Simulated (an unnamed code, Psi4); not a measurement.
**Ligand exchange: Si2H3F3 + C3H6F2 → Si2H4F2 + C3H5F3**

Species: Si2H3F3 `F[SiH2][SiH](F)F`, singlet; C3H6F2 `CC(F)CF`, singlet; Si2H4F2 `F[SiH2][SiH2]F`, singlet; C3H5F3 (1,2,2-trifluoropropane) `CC(F)(F)CF`, singlet. The partners trade F for H: Si–F and C–H bonds give way to Si–H and C–F.

Shapes, held fixed at every level: PBE0-D4/def2-TZVP. Flexible molecules stand in one conformer, not always the lowest. Programs: the unnamed code. Electronic energies: no zero-point or thermal term.

```json
{"level": "r2SCAN-D4/def2-TZVPP", "kind": "meta-GGA", "ΔE (kJ/mol)": "+172.7", "less CCSD(T)/CBS estimate": "-11.0", "core time (sum over the molecules)": "47 s"}
{"level": "B3LYP-D4/def2-TZVPP", "kind": "global hybrid", "ΔE (kJ/mol)": "+178.1", "less CCSD(T)/CBS estimate": "-5.6", "core time (sum over the molecules)": "54 s"}
{"level": "PBE0-D4/def2-TZVPP", "kind": "global hybrid", "ΔE (kJ/mol)": "+171.0", "less CCSD(T)/CBS estimate": "-12.7", "core time (sum over the molecules)": "31 s"}
{"level": "wB97M-V/def2-TZVPP", "kind": "range-separated hybrid", "ΔE (kJ/mol)": "+174.1", "less CCSD(T)/CBS estimate": "-9.6", "core time (sum over the molecules)": "1.9 min"}
{"level": "MP2/def2-TZVPP", "kind": "perturbation theory", "ΔE (kJ/mol)": "+187.7", "less CCSD(T)/CBS estimate": "+4.0", "core time (sum over the molecules)": "–"}
{"level": "CCSD/def2-TZVPP", "kind": "coupled cluster or CI", "ΔE (kJ/mol)": "+180.0", "less CCSD(T)/CBS estimate": "-3.7", "core time (sum over the molecules)": "–"}
{"level": "CCSD(T)/CBS estimate", "kind": "coupled cluster or CI", "ΔE (kJ/mol)": "+183.7", "less CCSD(T)/CBS estimate": "0.0", "core time (sum over the molecules)": "–"}
```

The highest level, CCSD(T)/CBS estimate, gives ΔE = +183.7 kJ/mol; the levels span +171.0 to +187.7. The column of differences is taken from that level and isn't an error. No measured value is set beside it here. The CBS estimate extrapolates MP2 from def2-TZVPP and def2-QZVPP and adds CCSD(T) − MP2 in the triple-zeta set, cores frozen. Core time is wall time times threads, on shared x86 and Arm servers, and rough.

Run times on AMD EPYC 9R45 (Zen 5) or Arm Neoverse V2 (where recorded): PBE0-D4/def2-TZVPP single point in the unnamed code (4 runs, 8 to 11 atoms), 1.7 to 5.5 s each on 2 to 4 threads; PBE0-D4/def2-TZVP vibrational analysis in the unnamed code (2 runs, 11 atoms), 93 s to 2 min each on 4 threads. Some hosts were shared, and the unnamed code was a development build.
